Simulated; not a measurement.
Species: Fr XLVII. Configuration: [Kr] 4d5. Calculated with a radial shooting solver on a logarithmic mesh with Libxc functionals: Dirac Kohn-Sham, BLYP, spin-unpolarised, spherical densities, finite nucleus; open shells fill j = l - 1/2 first; Fermi nuclear charge, rms radius 5.6951 fm.

Unscreened Slater integrals over Kohn-Sham orbitals (cm^-1). Large and small components are both included.

integral,value
"F0(4d5/2,4d5/2)",581360
"F2(4d5/2,4d5/2)",295300
"F4(4d5/2,4d5/2)",201280
"F0(4d5/2,4d3/2)",587410
"F2(4d5/2,4d3/2)",297640
"G2(4d5/2,4d3/2)",295410
"G4(4d5/2,4d3/2)",201450
"F0(4d5/2,4p3/2)",575600
"F2(4d5/2,4p3/2)",293030
"G1(4d5/2,4p3/2)",359450
"G3(4d5/2,4p3/2)",231610
"F0(4d5/2,4p1/2)",597680
"G3(4d5/2,4p1/2)",242180
"F0(4d3/2,4d3/2)",593750
"F2(4d3/2,4d3/2)",300510
"F0(4d3/2,4p3/2)",581350
"F2(4d3/2,4p3/2)",294620
"G1(4d3/2,4p3/2)",355870
"G3(4d3/2,4p3/2)",230120
"F0(4d3/2,4p1/2)",604420
"G1(4d3/2,4p1/2)",387400
"F0(4p3/2,4p3/2)",571920
"F2(4p3/2,4p3/2)",296040
"F0(4p3/2,4p1/2)",592830
"G2(4p3/2,4p1/2)",293960
"F0(4p1/2,4p1/2)",617670

Timing: the calculation behind this took 0.14 s on one thread (processor not recorded).
